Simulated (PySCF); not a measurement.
All of these have the formula C5H12N2. Computed, not measured: PySCF 2.14.0, density-fitted response routines, TDDFT wB97X-D/def2-SVPD, vertical, gas phase, core orbitals frozen in the response. Geometries: GFN2-xTB; one conformer of each isolated species. Triplets are in the Tamm–Dancoff approximation. 'Strongest' means the level of largest summed f among the lowest 8 singlets; it needn't be the same kind of state in each.

Question: Rank by computed energy of the strongest computed level, lowest first.
A. `N(=C\C(C)C)/NC`
B. `CN(N)C1CCC1`
C. `C[C@H]1CCCNN1`
D. `CC(C)=NN(C)C`

Answer: A (5.75 eV), D (6.04 eV), B (6.44 eV), C (7.31 eV).

| SMILES | strongest (eV) | first f ≥ 0.01 (nm) | α (au) | gap (eV) | S1 (eV) | S1 mainly |
| --- | --- | --- | --- | --- | --- | --- |
| CN/N=C/C(C)C | 5.75 | 216 | 84.2 | 9.99 | 5.75 | H→L (88%) |
| CC(C)=NN(C)C | 6.04 | 221 | 82.8 | 9.63 | 5.61 | H→L (89%) |
| CN(N)C1CCC1 | 6.44 | 193 | 76.3 | 10.67 | 6.44 | H→L (73%) |
| C[C@H]1CCCNN1 | 7.31 | 198 | 75.2 | 10.60 | 6.26 | H→L (66%) |

H and L stand for HOMO and LUMO.

Run times: 4 timed runs behind this (TDDFT wB97X-D/def2-SVPD; inputs of 19 atoms) took 42 to 57 s of wall time each, on one thread of Arm Neoverse V2 (where recorded). Some hosts were shared with other jobs.
